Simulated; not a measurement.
C2H7OSb (`[CH3][Sb]([CH3])[OH]`). Charge 0, multiplicity 1. Sb: def2 effective core potential. The structure was optimised at the PBE0-D4/def2-TZVP level. It is one conformer, not always the lowest.

```xyz
11

C    -0.506   -0.584   -1.463
Sb   -0.808    0.812    0.135
C     0.160   -0.431    1.590
O     0.842    1.827   -0.275
H    -1.056   -1.506   -1.265
H     0.562   -0.800   -1.528
H    -0.850   -0.159   -2.406
H     0.230    0.089    2.545
H    -0.405   -1.356    1.727
H     1.161   -0.662    1.225
H     0.670    2.771   -0.285
```

(1) What is the dipole moment at ωB97M-V/def2-TZVPP? (An estimate is asked.)

(2) And with PBE, r2SCAN, B3LYP? (Estimate.)

(3) Give the Mulliken charges with ωB97M-V, PBE, r2SCAN in def2-TZVPP. (Best estimate.)

Answers

(1) Computed: 1.35 D, with components (-1.31, -0.10, 0.29) D in this frame, pointing from negative to positive charge.

(2) Computed: PBE 1.14 D, r2SCAN 1.18 D, B3LYP 1.34 D.

(3) The calculation gave: 
```csv
atom,ωB97M-V,PBE,r2SCAN
C1,-0.58,-0.53,-0.46
Sb2,0.69,0.68,0.71
C3,-0.58,-0.53,-0.46
O4,-0.53,-0.50,-0.56
H5,0.13,0.11,0.09
H6,0.15,0.13,0.10
H7,0.14,0.12,0.09
H8,0.14,0.12,0.09
H9,0.13,0.11,0.09
H10,0.15,0.13,0.10
H11,0.17,0.18,0.20
```

B3LYP here is the variant with VWN-RPA as its local correlation; programs differ in this.

Wall-clock times of runs on this molecule (11 atoms): PBE0-D4/def2-TZVPP single point, 2.1 s; wB97M-V/def2-TZVPP single point, 9 s; PBE0-D4/def2-TZVP relaxation, 21 s. They ran on 4 threads of Arm Neoverse V2. The hosts were shared, and the program was a development build.
